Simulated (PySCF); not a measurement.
**Telling isomers of C10H14O apart by NMR**

PySCF 2.14 calculation with B3LYP/pcJ-1 coupling constants (spin–dipole term left out of most H,H and C,H couplings), coordinates at the PBE0-D3(BJ)/def2-SVP level and NMR shieldings at PBE0/pcSseg-1/GIAO; one computed conformer, averaged over atoms made equivalent by symmetry, fast rotation or ring inversion, relativity neglected, isolated molecule.

Referencing at the same level of theory: TMS for ¹H (σ = 31.27 ppm) and ¹³C (σ = 184.41 ppm). Multiplet labels drop J under 1 Hz and among equivalent protons, and merge close values. Unscaled 3J(H,H) run several per cent high. Shifts are as computed. Against solution values, carbons near 30 ppm lie about +2 ppm off and those near 130 ppm about +5 ppm. Of 1211 compounds with measured shifts, 218 miss one by over three times the rms of a fit or turn the order of signals round; such compounds aren't used in these exercises.

(1) Tabulate the signals of `O=C1[C@H]2C[C@@H]3C[C@@H](C[C@H]1C3)C2`, `CC1(C)[C@@H]2CC=C(C=O)[C@H]1C2` and their relative energies.

(2) What is the quickest way to tell O=C1[C@H]2C[C@@H]3C[C@@H](C[C@H]1C3)C2 from CC1(C)[C@@H]2CC=C(C=O)[C@H]1C2?

Results:

(1) 
```json
{"SMILES": "O=C1[C@H]2C[C@@H]3C[C@@H](C[C@H]1C3)C2", "carbon types": "1×C 4×CH 5×CH2", "δC": "218.7, 49.2, 41.8, 39.4, 30.0", "δH": "2.13 (m, 2H), 1.92 (m, 4H), 1.88 (m, 4H), 1.82 (m, 2H), 1.64 (m, 2H)", "E rel. (kcal/mol)": "0.0"}
{"SMILES": "CC1(C)[C@@H]2CC=C(C=O)[C@H]1C2", "carbon types": "2×C 4×CH 2×CH2 2×CH3", "δC": "192.1, 159.9, 155.5, 41.5, 37.8, 37.1, 36.2, 32.3, 26.8, 21.6", "δH": "9.48 (s, 1H), 6.53 (m, 1H), 2.80 (td, 1H), 2.60 (m, 1H), 2.52 (m, 1H), 2.43 (dt, 1H), 1.81 (m, 1H), 1.33 (s, 3H), 0.87 (d, 1H), 0.71 (s, 3H)", "E rel. (kcal/mol)": "46.4"}
```

Energies are electronic energies at PBE0/pcSseg-1 on these geometries, without zero-point or thermal terms, each for the one conformer computed, which needn't be the lowest.

(2) Count the carbon signals: 5 against 10. The first has a ketone carbonyl carbon (C) at 218.7 ppm, the second an aldehyde carbonyl carbon (CH) at 192.1 ppm. In the proton spectra the most deshielded non-exchanging signals are 2.13 (m, 2H) and 9.48 (s, 1H).

Wall time of the runs with 25 atoms in the input: PBE0/pcSseg-1 NMR shielding (2 runs), 22 to 64 s each; B3LYP/pcJ-1 indirect spin-spin coupling (2 runs), 63 s to 3.6 min each. They ran on 1 to 2 threads of AMD EPYC 9R45 or Intel Xeon Platinum 8488C. The times give a sense of scale, and aren't a controlled comparison. The hosts were shared with other jobs.
